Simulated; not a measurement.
Gas-phase electronic energies from the program, PBE0-D4/def2-TZVP geometries. CBS: MP2 limit from def2 TZ/QZ plus the TZ coupled-cluster correction, frozen cores. This one scheme is used for every species. DFT in def2-TZVPP. B3LYP here is the variant with VWN-RPA as its local correlation; programs differ in this. HSE06 is defined as in plane-wave codes. Scalar relativity is left out up to krypton.

`C=[CH][ZnH]` + CH₃NH₂ → `C[NH][ZnH]` + `C=C`  (ligand exchange at a Zn–C bond)

| level | ΔE (kJ/mol) |
| --- | --- |
| B3LYP | -28.1 |
| r2SCANh | -27.8 |
| HSE06 | -23.8 |
| MP2/CBS(def2) | -30.9 |

Problem. What does CCSD(T)/CBS give? (An estimate is asked.)

Solution. The program gave: -29.5 kJ/mol. The listed levels differ from it by 1.4, 1.7, 5.7, -1.4 kJ/mol.

Problem. What do rigid-rotor, harmonic-oscillator terms from PBE0-D4/def2-TZVP frequencies (298.15 K, 1 bar) make of the CCSD(T)/CBS value? (Best estimate.)

Solution. The program gave: ΔZPE = -3.3 kJ/mol, ΔH = -31.7 kJ/mol, ΔS = -2 J/(mol·K), ΔG = -31.0 kJ/mol.

Largest T1 diagnostic among the species: 0.015.

Leaving LDA and LC-ωPBE aside and taking each functional with its dispersion term where it has one, the values, not all of them listed here, spread over 7.0 kJ/mol, from CAM-B3LYP-D4 to HSE06-D4. LDA lies −5.9 kJ/mol from PBE without D4. At CCSD(T), def2-SVP lies +6.0 kJ/mol from the extrapolated value and def2-TZVPP +2.7 kJ/mol.

Wall times of runs on species here (6 to 8 atoms): CCSD(T)/def2-SVP single point (2 runs), 0.35 to 0.6 s each; PBE0-D4/def2-TZVP vibrational analysis (4 runs), 12 to 89 s each. They ran on 2 threads of various AMD EPYC, Arm Neoverse and Intel Xeon processors (where recorded). Some hosts were shared with other jobs. The program was a development build.
